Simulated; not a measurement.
Values are calculated unless marked as measured or tabulated.
Ionisation ladder of barium, from Ba XLV to Ba LVI. Each ion is in the ground configuration listed by NIST, and IE = E(next ion) - E(this ion), with E = 0 for the bare nucleus. Level of theory: scalar-relativistic Kohn-Sham, PBE, spin-unpolarised, spherical densities, point nucleus (a radial shooting solver on a logarithmic mesh with Libxc functionals).

[
 {"species": "Ba XLV", "configuration": "[Ne] 3s2", "E (hartree)": "-6283.9438", "IE, Delta-SCF (eV)": "3561.3", "-e(HOMO) (eV)": "3519.0", "HOMO": "3s", "IE, NIST (eV)": "3546", "kind": "theory", "error (eV)": "+15.3"},
 {"species": "Ba XLVI", "configuration": "[Ne] 3s1", "E (hartree)": "-6153.0695", "IE, Delta-SCF (eV)": "3647.5", "-e(HOMO) (eV)": "3604.9", "HOMO": "3s", "IE, NIST (eV)": "3640", "kind": "theory", "error (eV)": "+7.5"},
 {"species": "Ba XLVII", "configuration": "[Ne]", "E (hartree)": "-6019.0259", "IE, Delta-SCF (eV)": "8462.9", "-e(HOMO) (eV)": "8341.9", "HOMO": "2p", "IE, NIST (eV)": "8326", "kind": "theory", "error (eV)": "+136.9"},
 {"species": "Ba XLVIII", "configuration": "[He] 2s2 2p5", "E (hartree)": "-5708.0213", "IE, Delta-SCF (eV)": "8712.0", "-e(HOMO) (eV)": "8589.8", "HOMO": "2p", "IE, NIST (eV)": "8565", "kind": "theory", "error (eV)": "+147.0"},
 {"species": "Ba XLIX", "configuration": "[He] 2s2 2p4", "E (hartree)": "-5387.8602", "IE, Delta-SCF (eV)": "8963.2", "-e(HOMO) (eV)": "8839.8", "HOMO": "2p", "IE, NIST (eV)": "8831", "kind": "theory", "error (eV)": "+132.2"},
 {"species": "Ba L", "configuration": "[He] 2s2 2p3", "E (hartree)": "-5058.4697", "IE, Delta-SCF (eV)": "9216.0", "-e(HOMO) (eV)": "9091.7", "HOMO": "2p", "IE, NIST (eV)": "9077", "kind": "theory", "error (eV)": "+139.0"},
 {"species": "Ba LI", "configuration": "[He] 2s2 2p2", "E (hartree)": "-4719.7893", "IE, Delta-SCF (eV)": "9469.9", "-e(HOMO) (eV)": "9345.0", "HOMO": "2p", "IE, NIST (eV)": "9739", "kind": "theory", "error (eV)": "-269.1"},
 {"species": "Ba LII", "configuration": "[He] 2s2 2p1", "E (hartree)": "-4371.7767", "IE, Delta-SCF (eV)": "9724.3", "-e(HOMO) (eV)": "9599.1", "HOMO": "2p", "IE, NIST (eV)": "10023", "kind": "theory", "error (eV)": "-298.7"},
 {"species": "Ba LIII", "configuration": "[He] 2s2", "E (hartree)": "-4014.4167", "IE, Delta-SCF (eV)": "10413.2", "-e(HOMO) (eV)": "10307.7", "HOMO": "2s", "IE, NIST (eV)": "10376", "kind": "theory", "error (eV)": "+37.2"},
 {"species": "Ba LIV", "configuration": "[He] 2s1", "E (hartree)": "-3631.7370", "IE, Delta-SCF (eV)": "10621.8", "-e(HOMO) (eV)": "10520.1", "HOMO": "2s", "IE, NIST (eV)": "10616.4", "kind": "theory", "error (eV)": "+5.4"},
 {"species": "Ba LV", "configuration": "[He]", "E (hartree)": "-3241.3932", "IE, Delta-SCF (eV)": "43679", "-e(HOMO) (eV)": "43227", "HOMO": "1s", "IE, NIST (eV)": "43485.4", "kind": "theory", "error (eV)": "+193.6"},
 {"species": "Ba LVI", "configuration": "1s1", "E (hartree)": "-1636.2212", "IE, Delta-SCF (eV)": "44524", "-e(HOMO) (eV)": "44124", "HOMO": "1s", "IE, NIST (eV)": "44561.6", "kind": "theory", "error (eV)": "-37.8"}
]

Reference values: NIST Atomic Spectra Database (exp. = measured, semi-emp. = semi-empirical, theory = theoretical value adopted there). The ionisation energy per charge of the ion left behind rises most, in proportion, at Ba LV ([He]), from 196.70 to 794.16 eV. Spin polarisation and multiplet splitting are left out, so open shells lie too high by an amount that depends on their filling. Spin-orbit splitting is averaged out at the scalar-relativistic level. Nuclear size, the Breit interaction and QED, all absent here, shift the 1s and 2s values of heavy ions.

Beside tabulated values, note that spin-unpolarised runs miss the spin-polarisation part of the exchange energy of open shells.

Run times: 12 timed runs behind this needed 0.04 to 0.08 s of wall time each (median 0.06 s), on one thread (processor not recorded).
